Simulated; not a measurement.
`S[SiH2]CCl` + `BO` → `BO[SiH2]S` + `CCl`  (ligand exchange at the Si–C bond)

Program: an electronic-structure code. Geometries: PBE0-D4/def2-TZVP. ΔE: electronic, gas phase. CCSD(T)/CBS adds triple-zeta CCSD(T) − MP2 to the extrapolated MP2 energy (def2 sets, frozen cores). This one scheme is used for every species. Functionals use def2-TZVPP. B3LYP here is the variant with VWN-RPA as its local correlation; programs differ in this. HSE06 is defined as in plane-wave codes. Each species was taken in one conformer, which may not be the lowest.

```
             level  ΔE (kcal/mol)  difference from CCSD(T)/CBS
       LDA (SPW92)          -19.3                          3.3
            PBE-D4          -19.4                          3.2
         revPBE-D4          -19.3                          3.3
           BLYP-D4          -22.1                          0.5
         r2SCAN-D4          -22.3                          0.3
            B97M-V          -23.5                         -0.9
           PBE0-D4          -20.8                          1.8
          B3LYP-D4          -23.1                         -0.5
        r2SCANh-D4          -22.6                          0.0
        r2SCAN0-D4          -22.9                         -0.3
          HSE06-D4          -20.7                          1.9
      CAM-B3LYP-D4          -24.0                         -1.4
           ωB97X-V          -22.7                         -0.1
           ωB97M-V          -22.3                          0.3
            B2PLYP          -23.7                         -1.1
               PBE          -19.8                          2.8
            revPBE          -19.9                          2.7
              BLYP          -22.9                         -0.3
            r2SCAN          -22.4                          0.2
             B3LYP          -23.8                         -1.2
           r2SCANh          -22.7                         -0.1
           r2SCAN0          -23.0                         -0.4
             HSE06          -21.1                          1.5
             BHLYP          -25.5                         -2.9
         CAM-B3LYP          -24.4                         -1.8
           LC-ωPBE          -22.0                          0.6
RPA@PBE/def2-TZVPP          -22.4                          0.2
      MP2/def2-SVP          -20.6                          2.0
     CCSD/def2-SVP          -20.9                          1.7
  CCSD(T)/def2-SVP          -20.3                          2.3
     HF/def2-TZVPP          -28.0                         -5.4
    MP2/def2-TZVPP          -22.8                         -0.2
SCS-MP2/def2-TZVPP          -23.8                         -1.2
   CCSD/def2-TZVPP          -23.4                         -0.8
CCSD(T)/def2-TZVPP          -22.7                         -0.1
     HF/def2-QZVPP          -28.4                         -5.8
    MP2/def2-QZVPP          -22.9                         -0.3
SCS-MP2/def2-QZVPP          -23.9                         -1.3
     MP2/CBS(def2)          -22.7                         -0.1
    CCSD/CBS(def2)          -23.4                         -0.8
       CCSD(T)/CBS          -22.6                            0
```

Largest T1 diagnostic among the species: 0.014.

In def2-TZVPP, CCSD(T) changes the Hartree–Fock value by +5.4 kcal/mol (the triples alone add +0.8 kcal/mol) and MP2 changes it by +5.3 kcal/mol. From BLYP to BHLYP (50 % exact exchange), in def2-TZVPP and without D4, ΔE moves by −2.6 kcal/mol.

CCSD(T)/CBS has its own doubt, a few kJ/mol and more with outer-core shells, so smaller differences from it don't rank the levels.

Wall-clock times of runs on species here (5 to 9 atoms): HSE06-D4/def2-TZVPP single point (2 runs), 0.86 to 1.6 s each; PBE-D4/def2-TZVPP single point (4 runs), 0.75 to 3.7 s each; B3LYP-D4/def2-TZVPP single point (4 runs), 0.85 to 8 s each; r2SCANh-D4/def2-TZVPP single point (4 runs), 1.3 to 6.5 s each; PBE0-D4/def2-TZVP relaxation (4 runs), 3.9 to 58 s each; PBE0-D4/def2-TZVP vibrational analysis (4 runs), 13 s to 2.5 min each. They ran on 2 threads of Intel Xeon Platinum 8175M or Intel Xeon Platinum 8488C (where recorded). Some hosts were shared, so the times are rough. The program was a development build.
